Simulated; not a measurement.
Reactions of CH7BSi, SMILES `CB[SiH3]`.

Gas-phase electronic energies from the program, PBE0-D4/def2-TZVP geometries. CCSD(T)/CBS is the MP2 limit (def2-TZVPP, def2-QZVPP) plus CCSD(T) − MP2 in def2-TZVPP, frozen cores. This one scheme is used for every species. No spin–orbit coupling; open shells (•) take unrestricted orbitals. def2 core potentials past Kr. For I outer-core shells are correlated without core-valence functions, which leaves a few kJ/mol of doubt a bond. Each species was taken in one conformer, which may not be the lowest.

Q: Order these by ΔE at CCSD(T)/CBS, lowest first. (Best estimate.)
A. `CB[SiH3]` + `F[C](F)F`• → `C[B][SiH3]`• + trifluoromethane
B. `CB[SiH3]` + `O=C(O)O` → `CBOC(=O)O` + SiH₄
C. `CB[SiH3]` + PH₃ → `CBP` + SiH₄
D. `CB[SiH3]` + `O[SiH2]I` → `CB[SiH](O)I` + SiH₄
E. `CB[SiH3]` + `O[SiH2]S` → `O[SiH2]S[SiH3]` + `BC`
F. `CB[SiH3]` + `CN[SiH](O)O` → `CN([SiH3])[SiH](O)O` + `BC`
G. `CB[SiH3]` + `BO` → `BOB[SiH3]` + CH₄

A: B (-139.2 kJ/mol), G (-104.6 kJ/mol), E (-79.9 kJ/mol), F (-67.2 kJ/mol), C (-50.4 kJ/mol), A (-38.6 kJ/mol), D (-13.6 kJ/mol).

Largest T1 diagnostic: 0.015, for `CBP`.

Wall-clock times of runs on species here: PBE0-D4/def2-TZVP vibrational analysis (14 runs), 1.7 s to 2.1 min each. They ran on 2 to 4 threads of various AMD EPYC, Arm Neoverse and Intel Xeon processors (where recorded). Some shared hosts; development build.
